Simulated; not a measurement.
Species: I2+. Configuration: [Kr] 4d10 5s2 5p3. All-electron calculation, non-relativistic Kohn-Sham, PBE, spin-polarised, spherical densities, point nucleus; open shells are filled with parallel spins first (spin-orbit coupling, left out, can overturn this in heavy ions); relativity is left out, which matters for an element this heavy. Program: a radial shooting solver on a logarithmic mesh with Libxc functionals.

Normalised radial functions P(r) = r R(r), r in bohr:

```
   r/bohr * 5s down, o 5p down (the largest magnitude, 0.802, reaches the edge; | marks zero, & curves that meet)
 0.002219                             o*
  0.00296                             o *
 0.003916                             o *
 0.005223                             o  *
  0.00691                             o  *
 0.009217                             |o  *
  0.01219                             |o  *
  0.01627                             |o  *
  0.02152                             | o*
   0.0287                             | *o
  0.03798                             *   o
  0.05025                          *  |    o
  0.06702                       *     |     o
  0.08868                       *     |   o
   0.1183                         *   |o
   0.1565                         o   | *
   0.2087                     o       |        *
   0.2762                      o      |        *
   0.3683                             o*
   0.4874                  *          |        o
     0.65               *             |            o
   0.8601                         *   |     o
    1.147                    o        |              *
    1.518       o                     |                          *
    2.008   o                         |                          *
    2.679         o                   |                *
    3.544                  o          |      *
    4.727                         o   | *
    6.254                            o*
```

5s down: eigenvalue -32.758 eV, 4 radial nodes at r = 0.0368, 0.142, 0.374, 0.915 bohr, <r> = 1.94 bohr, 90 % of the charge inside 2.81 bohr. 5p down (empty): eigenvalue -22.821 eV, 3 radial nodes at r = 0.123, 0.368, 0.968 bohr, <r> = 2.24 bohr, 90 % of the charge inside 3.28 bohr.

The run behind this needed 0.16 s of wall time on one thread (processor not recorded).
